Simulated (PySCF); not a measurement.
# SMILES C(=C(/C(C)=O)F)/F, C4H4F2O

Geometry:
```
atom   x (Å)   y (Å)   z (Å)
  C1  -1.470   0.062  -0.121
  C2  -0.375  -0.834   0.376
  O3  -0.565  -1.871   0.957
  C4   1.022  -0.367   0.109
  F5   1.972  -1.204   0.561
  C6   1.463   0.735  -0.499
  F7   0.661   1.667  -1.003
  H8  -2.431  -0.380   0.125
  H9  -1.392   0.192  -1.198
 H10  -1.391   1.045   0.339
 H11   2.513   0.959  -0.632
```

Computed with quadratic response wB97X-D/def2-SVPD first hyperpolarisability, Taylor convention, gas phase (PySCF). Geometry: GFN2-xTB.

Give the tensor of the second harmonic β(−2ω;ω,ω) at 1064 nm in the axes of these coordinates.

In au, Taylor convention; rows are the first index (the induced dipole):
```tsv
	xx	yy	zz	xy	xz	yz
x	+111.1	+39.8	+14.7	+56.7	-31.9	-20.5
y	+61.9	+11.6	+2.3	+42.9	-22.3	-23.5
z	-34.8	-23.4	+15.8	-22.2	+15.6	+2.5
```
Norm of βᵢ = ⅓ Σⱼ (βᵢⱼⱼ + βⱼᵢⱼ + βⱼⱼᵢ): 187.7 au, hyper-Rayleigh value 78.5 au.

The PySCF run behind this (11 atoms in its input) took 20 s of wall time on one thread of Arm Neoverse V2, with a peak memory of 0.62 GiB. The host was shared with other jobs.
